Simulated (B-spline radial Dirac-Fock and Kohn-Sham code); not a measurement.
**Core and valence levels of Sg**

System: the free seaborgium atom, 1s2 2s2 2p6 3s2 3p6 3d10 4s2 4p6 4d10 4f14 5s2 5p6 5d10 5f14 6s2 6p6 6d5 7s1 (not the ground configuration); nuclear rms radius 5.9666 fm (A = 269).

Input of the calculation (task.json; shells as n, l, electrons):

```json
{"items": [{
  "Z": 106,
  "q": 0,
  "cfg": [[1, 0, 2], [2, 0, 2], [2, 1, 6], [3, 0, 2], [3, 1, 6], [3, 2, 10], [4, 0, 2], [4, 1, 6], [4, 2, 10], [4, 3, 14], [5, 0, 2], [5, 1, 6], [5, 2, 10], [5, 3, 14], [6, 0, 2], [6, 1, 6], [6, 2, 5], [7, 0, 1]],
  "A": 269,
  "rrms": 5.9666,
  "do": ["binding"]
}]}
```

Run with: `python xray_run.py task.json out`

Method: Dirac-Fock energy differences between relaxed states, corrected for Breit and QED terms. Computed with a radial B-spline solver. Correlation and solid-state effects are left out. Energies are counted from the vacuum level. Subshells whose hole state is unreliable or did not converge are left out.

All terms are in eV, carry their sign (relaxation lowers the binding energy) and add up to the binding energy; ⟨r⟩ is the mean radius of the orbital in the initial state.

```
subshell  −ε (Koopmans)  relaxation    Breit  self-energy  vacuum polarisation  binding energy  ⟨r⟩ (bohr)
       K       166093.8     -124.80  -799.36      -627.02               197.69        164740.3       0.011
      L1        33084.9      -75.83  -107.82      -114.43                35.89         32822.7       0.045
      L2        32065.8      -83.07  -179.51       -20.04                 7.23         31790.4       0.035
      L3        24088.8      -73.13   -82.81       -10.53                -0.96         23921.3       0.048
      M1         8818.8      -45.55   -22.77       -26.74                 8.61          8732.3       0.118
      M2         8345.1      -47.65   -38.01        -5.45                 1.94          8255.9       0.109
      M3         6425.9      -42.17   -16.41        -3.03                -0.31          6364.0       0.131
      M4         5701.0      -46.54   -15.74         1.41                -0.35          5639.8       0.112
      M5         5353.3      -44.90   -10.49         0.59                -0.31          5298.2       0.118
      N1         2484.7      -24.52    -5.73        -7.50                 2.44          2449.4       0.253
      N2         2259.2      -24.90    -9.67        -1.41                 0.54          2223.8       0.249
      N3         1719.3      -21.98    -3.52        -0.76                -0.11          1693.0       0.289
      N4         1368.8      -22.60    -2.97         0.43                -0.11          1343.5       0.281
      N5         1276.2      -21.82    -1.63         0.22                -0.10          1252.9       0.292
      N6          815.3      -23.28    -0.44         0.43                -0.08           791.9       0.273
      N7          789.0      -22.86     0.17         0.33                -0.08           766.6       0.278
      O1          621.4      -12.42    -1.43        -2.09                 0.68           606.2       0.510
      O2          523.0      -12.10    -2.38        -0.35                 0.14           508.3       0.523
      O3          377.4      -10.31    -0.69        -0.17                -0.04           366.2       0.603
      O4          232.2       -9.54    -0.45         0.13                -0.03           222.3       0.650
      O5          210.4       -9.06    -0.14         0.08                -0.03           201.2       0.677
      O6          41.80       -7.13     0.12         0.09                -0.02           34.86       0.847
      O7          37.85       -6.88     0.21         0.07                -0.02           31.24       0.871
      P2          69.92       -4.13    -0.41        -0.06                 0.03           65.34       1.194
      P3          42.56       -2.93    -0.07        -0.01                -0.01           39.54       1.454
    P4,5           6.41       -1.19     0.01         0.01                 0.00            5.23       2.488
      Q1           8.64       -0.50    -0.02        -0.05                 0.02            8.08       3.172
```

For the deepest level, K (1s), the Breit terms make up -0.485 % of the binding energy, QED -0.261 % and orbital relaxation -0.076 %.

Spin-orbit splittings: 2p 7869.1 eV, 3p 1891.9 eV, 3d 341.6 eV, 4p 530.8 eV, 4d 90.60 eV, 4f 25.30 eV, 5p 142.1 eV, 5d 21.05 eV.
